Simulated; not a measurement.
Results of a calculation; reference values are marked as such.
Species: Pa II. Configuration: [Rn] 5f1.5 6d1.5 7s1 (fractional occupations, a model configuration). Level of theory: Dirac Kohn-Sham, PBE, spin-unpolarised, spherical densities, finite nucleus; open shells fill j = l - 1/2 first; Fermi nuclear charge, rms radius 5.6995 fm (a radial shooting solver on a logarithmic mesh with Libxc functionals).

Normalised radial functions P(r) = r R(r) (large component), r in bohr:

r,6p1/2,5f5/2
0.001427,0.0138,0.0000
0.001965,0.0189,0.0000
0.002684,0.0259,0.0000
0.003697,0.0361,0.0000
0.005091,0.0507,0.0000
0.006955,0.0703,0.0000
0.009578,0.0965,0.0001
0.01319,0.1277,0.0003
0.01802,0.1567,0.0009
0.02482,0.1708,0.0028
0.0339,0.1459,0.0076
0.04669,0.0568,0.0203
0.0643,-0.0915,0.0500
0.08784,-0.2197,0.1086
0.121,-0.1947,0.2093
0.1666,0.0543,0.3346
0.2276,0.3109,0.4125
0.3134,0.2132,0.3369
0.4316,-0.2521,0.0417
0.5896,-0.4924,-0.3788
0.812,-0.0709,-0.7415
1.118,0.6370,-0.8598
1.528,0.9192,-0.7445
2.104,0.6679,-0.5092
2.897,0.2806,-0.2802
3.958,0.0695,-0.1261
5.451,0.0082,-0.0413
7.506,0.0004,-0.0088
10.25,0.0000,-0.0011

6p1/2: eigenvalue -35.395 eV, 4 radial nodes at r = 0.0533, 0.158, 0.367, 0.838 bohr, <r> = 1.68 bohr, 90 % of the charge inside 2.42 bohr. 5f5/2: eigenvalue -9.710 eV, 1 radial node at r = 0.446 bohr, <r> = 1.51 bohr, 90 % of the charge inside 2.47 bohr.

The run behind this needed 0.2 s of wall time on one thread (processor not recorded).
